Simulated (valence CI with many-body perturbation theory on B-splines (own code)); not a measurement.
Questions on Fr XLVIII

Level of theory: configuration interaction combined with many-body perturbation theory (CI+MBPT): four valence electrons over a frozen Dirac-Fock core [Kr], radial functions for each j: 7 s, 7 p, 8 d, 6 f, 4 g, 1 h, with the one-electron correlation potential Σ1, the two-electron term Σ2, the three-electron term Σ3, Breit, model QED; selected CI, second order for the rest, scaled by the run's own slope (own B-spline code, finite nucleus).

The last digits are not significant, and no measured levels were compared; by estimate large intervals hold to a few tenths of a per cent, small ones and those within an open d or f shell to about a per cent. Only levels of the ground parity were solved; by the run's estimate the other parity begins above the list, which can be wrong where configurations are misplaced.

Levels are named by their leading jj configuration (3d3/2^4 stands for four electrons in 3d with j = 3/2), which in mixed levels can hold well under half, so a name can repeat and another be missing.

Rates and lifetimes use the calculated energies. Strong lines usually hold to 10 to 20 %, long lifetimes can be off by a factor of two.

Q: What is the ground level?

A: (4d3/2^4) J=0, composition 61 % 4d⁴ ³P + 24 % 4d⁴ ⁵D + 15 % 4d⁴ ¹S.

Q: Name the longest-lived excited levels whose lifetime is computed, and their main decay.

A: (4d3/2^2 4d5/2^2) J=6 at 88.36 eV lives 6.08 ms, mostly by E2 to (4d3/2^3 4d5/2) J=4. The lifetime of (4d3/2^3 4d5/2) J=4 is too uncertain to give, and may be longer. The lifetime of (4d3/2^3 4d5/2) J=3 is too uncertain to give, and may be longer.

Q: What is the ionisation energy?

A: 2565.5 eV; NIST lists 2564 ± 4 eV (theoretical).

Q: How well does LS coupling describe the low levels?

A: Among the lowest 20 levels the leading LS term, summed over configurations, holds 49 % on average. For single configurations the figures are 48 % in LS and 98 % in jj coupling. Terms mix most in the J = 4 level at 45.07 eV, where the leading one holds 28 %.

Cost: the run behind this took 45 s of wall time on one thread of Arm Neoverse V2. The host was shared with other jobs, which can slow a run.
